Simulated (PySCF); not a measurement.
A PySCF script (with the pyscf-properties extension) for the NMR shieldings of SMILES CS/C=[CH]/[Al]1[O]CC[O]1, C₅H₉AlO₂S, on a GFN2-xTB geometry:

```python
import basis_set_exchange as bse
import numpy as np
from pyscf import gto, dft
from pyscf.prop import nmr

atoms = """
C     4.174509    0.054219    0.538267
S     3.509401    0.097760   -1.151268
C     1.780883    0.059289   -0.900217
C     1.109562   -0.000208    0.250938
Al   -0.830205   -0.020246    0.183866
O    -1.897105    0.044406   -1.145948
C    -3.233767    0.002244   -0.720134
C    -3.308048   -0.099737    0.848449
O    -2.019156   -0.107837    1.401298
H     3.827802    0.923332    1.089745
H     5.254486    0.083751    0.438434
H     3.871883   -0.866759    1.027908
H     1.273390    0.090821   -1.853165
H     1.633298   -0.032779    1.198892
H    -3.743599    0.910514   -1.057094
H    -3.724753   -0.865548   -1.171953
H    -3.863182    0.754388    1.249570
H    -3.824158   -1.021295    1.136116
"""
names = dict.fromkeys(["C", "S", "Al", "O", "H"], "pcSseg-1")
basis = {el: gto.basis.parse(bse.get_basis(n, elements=[el], fmt="nwchem")) for el, n in names.items()}
mol = gto.M(atom=atoms, basis=basis, charge=0, verbose=0)
mf = dft.RKS(mol, xc="PBE0")
mf.grids.level = 2
mf.grids.alignment = dft.numint.BLKSIZE   # the property module wants whole blocks of grid points
mf.conv_tol = 1e-9
mf.kernel()

calc = nmr.RKS(mf)   # GIAO
C = mf.mo_coeff
Co = C[:, mf.mo_occ > 0]
resp = mf.gen_response(singlet=True, hermi=2)
def vind(x):   # induced exchange potential for any number of trial vectors
    d = np.einsum("pi,xij,qj->xpq", C, 2 * x.reshape(-1, C.shape[1], Co.shape[1]), Co, optimize=True)
    return np.einsum("xpq,pi,qj->xij", resp(d - d.transpose(0, 2, 1)), C, Co, optimize=True).ravel()
mo1, _ = nmr.rhf.solve_mo1(calc, with_cphf=vind)
sigma = calc.kernel(mo1)
for i, s in enumerate(sigma):   # ppm
    w = np.linalg.eigvalsh((s + s.T) / 2)
    print("%2d %-2s iso %8.1f  s11 %8.1f  s22 %8.1f  s33 %8.1f" % (i, mol.atom_pure_symbol(i), w.mean(), *w))
```

**Question.** What are the results?

**Answer.** 
```
 0 C  iso    169.9  s11    158.8  s22    168.3  s33    182.4
 1 S  iso    423.0  s11    193.7  s22    432.0  s33    643.3
 2 C  iso     22.3  s11   -106.8  s22     29.1  s33    144.7
 3 C  iso     77.6  s11    -19.8  s22     61.7  s33    191.0
 4 Al iso    416.2  s11    334.8  s22    390.5  s33    523.3
 5 O  iso    299.9  s11    185.9  s22    335.7  s33    378.1
 6 C  iso    120.1  s11     93.2  s22    105.9  s33    161.2
 7 C  iso    119.8  s11     92.2  s22    106.3  s33    160.9
 8 O  iso    296.2  s11    183.4  s22    329.2  s33    376.1
 9 H  iso     29.5  s11     25.0  s22     27.1  s33     36.3
10 H  iso     29.5  s11     24.7  s22     26.6  s33     37.1
11 H  iso     29.5  s11     25.0  s22     27.1  s33     36.4
12 H  iso     24.3  s11     20.5  s22     23.0  s33     29.5
13 H  iso     26.3  s11     23.7  s22     23.9  s33     31.4
14 H  iso     27.4  s11     22.9  s22     25.9  s33     33.5
15 H  iso     27.4  s11     22.9  s22     25.9  s33     33.4
16 H  iso     27.4  s11     23.0  s22     25.9  s33     33.4
17 H  iso     27.4  s11     22.9  s22     25.9  s33     33.4
```

These numbers come from an equivalent density-fitted implementation of the same equations, which agrees with the script to about 0.01 ppm for H and up to a few tenths of a ppm for heavy atoms, so last digits may differ.

Size and cost of the density-fitted run: 212 basis functions, 42 s wall time on 1 thread of an Arm Neoverse V1, shared host; peak memory 0.95 GiB.
